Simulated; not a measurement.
A made-up structure of CH5BOSi, singlet:

```
9
angstrom
C -0.2539 1.0543 -1.4616
B 0.2380 0.1677 -0.3269
Si 0.2103 -1.1835 0.9587
O 0.3831 -0.8279 2.5705
H -0.3597 0.3744 -2.3229
H -1.2491 1.4763 -1.2910
H 0.1804 0.2080 0.8209
H 1.0006 -2.3904 0.6227
H -0.4098 -0.5156 3.0073
```

It is relaxed with PBE-D4/def2-SVP and then PBE0-D4/def2-TZVP. Atoms count as bonded within 1.22 times the sum of their covalent radii (H–H: 0.88 Å). The end point is not checked to be a true minimum.

(1) Does its bonding change? (A judgement: the text doesn't fix the answer.)

Answers

(1) By the calculation: Yes. Formed: C1–Si3; broken: Si3–H7.

Where it ends: The first stage lowers the energy by 5.11 eV in 18 steps. It ends as CH₅BOSi ([OH][SiH]1[BH][CH2]1):
C1  (-0.459, 0.283, -0.845)
B2  (0.213, 1.060, 0.211)
Si3  (0.595, -0.719, 0.670)
O4  (0.057, -1.555, 1.974)
H5  (-0.016, -0.538, -1.421)
H6  (-1.422, 0.556, -1.276)
H7  (-0.131, 2.062, 0.748)
H8  (1.303, -1.731, -0.137)
H9  (-0.400, -1.055, 2.654)
(Å)

Labels in which every atom is bracketed show which atoms are joined, not bond orders.

For scale, one of the runs: PBE0-D4/def2-TZVP relaxation, 160 basis functions, launched by `dft run in.yaml --threads 2 --pin off --events-out ev --progress --plain --max-ram 4352MiB`. The run took about 44 s on 2 CPU threads of an Intel Xeon Platinum 8488C (shared host).
